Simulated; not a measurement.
Bh+, configuration [Rn] 5f14 6d4 7s2 (the NIST ground configuration). Method: scalar-relativistic Kohn-Sham, PBEsol, spin-polarised, spherical densities, finite nucleus; open shells are filled with parallel spins first (spin-orbit coupling, left out, can overturn this in heavy ions); Fermi nuclear charge, rms radius 5.97 fm (estimated from 0.836 A^(1/3) + 0.57 fm); hard spherical wall at 2.5 bohr; computed with a radial shooting solver on a logarithmic mesh with Libxc functionals.

Local quantities along the radius. ELF = 1/(1 + alpha^2) is the electron localisation function; alpha = (tau - tau_W)/tau_unif compares the Pauli kinetic energy density with that of the uniform gas (summed over spins); 4 pi r^2 rho is in e/bohr; r v_xc is r times the local exchange-correlation potential of spin up (hartree bohr). tau is taken from the large components.

r (bohr)     ELF    alpha  4 pi r^2 rho   r v_xc
0.0007033  1.000  0.01466         35.01  -0.1548
0.0008058  1.000  0.01598         40.75  -0.1653
0.0009232  1.000  0.01755         47.24  -0.1770
0.001058   1.000  0.01941         54.53  -0.1900
0.001212   1.000  0.02165         62.63  -0.2043
0.001388   0.999  0.02437         71.55  -0.2199
0.00159    0.999  0.02772         81.24  -0.2369
0.001822   0.999  0.03189         91.62  -0.2552
0.002088   0.999  0.03717         102.5  -0.2746
0.002392   0.998  0.04396         113.7  -0.2951
0.00274    0.997  0.05284         124.9  -0.3165
0.003139   0.996  0.06467         135.6  -0.3384
0.003597   0.994  0.08072         145.4  -0.3607
0.004154   0.989   0.1045         154.2  -0.3840
0.004759   0.982   0.1367         160.3  -0.4054
0.005452   0.968   0.1831         163.9  -0.4256
0.006247   0.941   0.2510         164.5  -0.4441
0.007157   0.890   0.3512         162.3  -0.4604
0.008199   0.802   0.4972         157.5  -0.4742
0.009394   0.671   0.7009         151.3  -0.4858
0.01076    0.522   0.9578         145.0  -0.4962
0.01233    0.401    1.221         140.6  -0.5077
0.01413    0.340    1.392         140.3  -0.5250
0.01618    0.345    1.379         145.7  -0.5550
0.01854    0.412    1.196         157.5  -0.6017
0.02124    0.524   0.9523         174.7  -0.6612
0.02434    0.642   0.7475         194.0  -0.7250
0.02788    0.722   0.6199         210.9  -0.7847
0.03195    0.752   0.5736         220.2  -0.8338
0.0366     0.727   0.6131         218.5  -0.8675
0.04193    0.635   0.7574         206.6  -0.8842
0.04804    0.491    1.017         189.8  -0.8881
0.05504    0.373    1.297         177.0  -0.8945
0.06306    0.355    1.347         176.1  -0.9314
0.07224    0.449    1.108         188.7   -1.015
0.08277    0.593   0.8291         207.4   -1.116
0.09483    0.686   0.6772         218.4   -1.197
0.1086     0.683   0.6808         210.9   -1.236
0.1245     0.570   0.8686         186.0   -1.227
0.1426     0.397    1.232         158.4   -1.194
0.1634     0.333    1.416         145.5   -1.204
0.1872     0.442    1.123         152.3   -1.312
0.2144     0.618   0.7865         165.4   -1.434
0.2457     0.704   0.6489         164.5   -1.510
0.2815     0.671   0.7003         141.1   -1.497
0.3251     0.498    1.005         103.6   -1.396
0.3724     0.317    1.467         75.85   -1.287
0.4267     0.327    1.433         65.03   -1.297
0.4888     0.508   0.9849         65.25   -1.402
0.5601     0.628   0.7702         65.10   -1.481
0.6417     0.621   0.7807         58.84   -1.498
0.7351     0.553   0.8992         48.33   -1.460
0.8422     0.487    1.027         37.78   -1.406
0.9649     0.460    1.083         29.35   -1.369
1.105      0.465    1.072         23.12   -1.360
1.267      0.487    1.027         18.51   -1.370
1.451      0.537   0.9280         14.98   -1.386
1.662      0.621   0.7817         11.62   -1.379
1.905      0.669   0.7031         7.348   -1.290
2.182      0.508   0.9835         2.491  -0.7073

On this mesh the ELF has minima near r = 0.014, 0.063, 0.16, 0.37, 0.96 bohr, which separate the shells, and maxima near 0.032 (0.75), 0.095 (0.69), 0.25 (0.70), 0.56 (0.63), 1.9 (0.67).

Self-consistent cycle (total energy in hartree, residual of the potential): 1: -41453.81854, 2e+01; 2: -41465.65758, 1e+01; 3: -41465.11196, 2e+00; 4: -41464.05309, 2e-01; 5: -41464.06332, 2e-01; 6: -41464.06714, 3e-02; 7: -41464.06851, 4e-03; 8: -41464.06852, 2e-04; 9: -41464.06853, 1e-04; 10: -41464.06853, 4e-05; 11: -41464.06853, 1e-05; 12: -41464.06853, 5e-08; 13: -41464.06853, 2e-08; 14: -41464.06853, 3e-09.

Cost: the calculation behind this took 0.45 s of wall time on one thread (processor not recorded).
